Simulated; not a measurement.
Results of a calculation; reference values are marked as such.
Species: the samarium ion Sm4+. Configuration: [Xe] 4f4.

Code: a radial shooting solver on a logarithmic mesh with Libxc functionals. Model: scalar-relativistic Kohn-Sham, LDA (Slater exchange, VWN5 correlation), spin-unpolarised, spherical densities, point nucleus.

Energy parts (Ry):
total: -20833.8775
kinetic: 22267.3869
electron-nucleus: -50514.8542
Hartree: 7865.9588
exchange-correlation: -452.3689

Orbitals (lengths in bohr, moments of r in powers of bohr; <r^-3> diverges for s and p1/2):
orbital,occ.,eigenvalue (Ry),<r^-3>
1s,2,-3431.394,-
2s,2,-564.0676,-
2p,6,-503.7952,10150
3s,2,-126.7075,-
3p,6,-107.8672,2098
3d,10,-82.29590,285.0
4s,2,-28.25347,-
4p,6,-22.03097,470.0
4d,10,-13.29153,53.46
4f,4,-3.83908,7.422
5s,2,-6.42096,-
5p,6,-4.78727,76.18

The highest occupied level is 4f at -52.233 eV. The density falls to 0.001 e/bohr^3 at r = 3.15 bohr.

Cost: the run behind this took 0.13 s of wall time on one thread (processor not recorded).
